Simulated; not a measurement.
`[SiH3]O[SiH2][SiH3]` + `BNC` → `BN(C)[SiH2][SiH3]` + silanol at 700 K and 1 bar (ligand exchange at the Si–O bond).

Gas-phase electronic energies from the program, PBE0-D4/def2-TZVP geometries. CCSD(T)/CBS is the MP2 limit (def2-TZVPP, def2-QZVPP) plus CCSD(T) − MP2 in def2-TZVPP, frozen cores. Each species was taken in one conformer, which may not be the lowest.

```
              species  CCSD(T)/CBS energy (Eh)  H − E (kJ/mol)  S (J/(mol·K))
`[SiH3]O[SiH2][SiH3]`               -947.28799           281.5          535.7
                `BNC`               -121.18426           253.9          346.7
  `BN(C)[SiH2][SiH3]`               -701.75815           388.7          536.0
            `O[SiH3]`               -366.69042           144.6          321.7
```

H − E and S are ideal-gas, rigid-rotor, harmonic terms from PBE0-D4/def2-TZVP, for one conformer and one mirror image of each species. 1 Eh = 2625.50 kJ/mol, R = 8.31446 J/(mol·K).

Problem. By hand: ΔE, ΔH, ΔS and ΔG.

Solution. ΔE = (-701.75815) + (-366.69042) − (-947.28799) − (-121.18426) = 0.02368 Eh = 62.2 kJ/mol. Δ(H − E) = 388.7 + 144.6 − 281.5 − 253.9 = -2.1, so ΔH = 60.1 kJ/mol. ΔS = 536.0 + 321.7 − 535.7 − 346.7 = -24.7 J/(mol·K). ΔG = 60.1 − 700 × (-24.7)/1000 = 77.4 kJ/mol.

Problem. By hand: the equilibrium constant, and the temperature at which ΔG would vanish if ΔH and ΔS stayed fixed.

Solution. log₁₀ K = −ΔG/(RT ln 10) = -5.8. ΔH and −TΔS have one sign here, so there is no such temperature.

ΔH outweighs TΔS. A doubt of 5 kJ/mol in ΔE shifts log₁₀ K by 0.4 here. Other conformers and mirror images would add mixing entropy, several J/(mol·K) or more a flexible species. Modes under 60 cm⁻¹, often nearly free rotors, make the harmonic entropy too high. These are equilibria of isolated gas molecules and say nothing of rates. Largest T1 diagnostic: 0.013 (customary marks: 0.02 for closed shells, 0.045 for open ones).

Wall times of runs on species here (6 to 15 atoms): PBE0-D4/def2-TZVPP single point (4 runs), 0.85 to 4.6 s each; MP2/def2-QZVPP single point (4 runs), 4.3 to 40 s each; PBE0-D4/def2-TZVP relaxation (4 runs), 4.7 s to 3.1 min each; CCSD(T)/def2-TZVPP single point (4 runs), 5.5 s to 18 min each; PBE0-D4/def2-TZVP vibrational analysis (4 runs), 22 s to 4.5 min each. They ran on 2 to 4 threads of Arm Neoverse V1 or Arm Neoverse V2 (where recorded). Some hosts were shared with other jobs. The program was a development build.
